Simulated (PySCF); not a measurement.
Spectrum to structure. Method: TDDFT CAM-B3LYP/def2-SVPD, vertical, gas phase, core orbitals frozen in the response in PySCF 2.14.0, density-fitted response routines. Geometries: GFN2-xTB, one conformer each.

| state | E (eV) | f | main configurations (H = HOMO, L = LUMO) |
| --- | --- | --- | --- |
| S1 | 5.51 | 0.368 | H→L (95%) |
| S2 | 5.85 | 0.017 | H→L+1 (85%) |
| S3 | 6.05 | 0.0041 | H-1→L (65%), H→L+2 (18%) |
| S4 | 6.08 | 0.017 | H→L+2 (67%), H-1→L (20%) |
| S5 | 6.58 | 0.0059 | H→L+4 (41%), H→L+3 (37%) |
| S6 | 6.69 | 0.013 | H→L+5 (49%), H→L+3 (23%) |
| S7 | 6.85 | 0.037 | H-2→L (78%) |
| S8 | 7.08 | 0.015 | H→L+6 (67%), H→L+3 (11%) |

Question: Which candidate is it? All have the formula C5H10Si2.
A. `C=C1C=CC[Si@H]1[SiH3]`
B. `[SiH3]CC1=CC=C[SiH2]1`
C. `C1(C)[SiH2]C=C[SiH2]C=1`

Answer: A. Its S1 lies at 5.51 eV; the nearest of the others has S1 at 5.79 eV. S1 is HOMO→LUMO (95%). Löwdin shares by element: HOMO carbon 80% or more (atoms not listed hold the other 20%); LUMO carbon 74% or more (atoms not listed hold the other 26%). At the same level the other candidates give, for their lowest levels:
- `[SiH3]CC1=CC=C[SiH2]1`: 4.08 eV (f 0.116); 5.62 eV (f 0.000); 5.80 eV (f 0.000); 5.97 eV (f 0.003); 6.37 eV (f 0.002); T1 2.47 eV; HOMO -7.45, LUMO -0.30 eV
- `CC1=C[SiH2]C=C[SiH2]1`: 5.79 eV (f 0.000); 6.08 eV (f 0.003); 6.37 eV (f 0.023); 6.56 eV (f 0.088); 6.99 eV (f 0.309); T1 4.12 eV; HOMO -8.82, LUMO 0.43 eV
Triplets come from the Tamm–Dancoff approximation.

Timing: 3 timed runs behind this (TDDFT CAM-B3LYP/def2-SVPD; inputs of 17 atoms) needed 34 to 56 s of wall time each, on one thread of AMD EPYC 9R45 or Arm Neoverse V2 (where recorded). Some hosts were shared with other jobs.
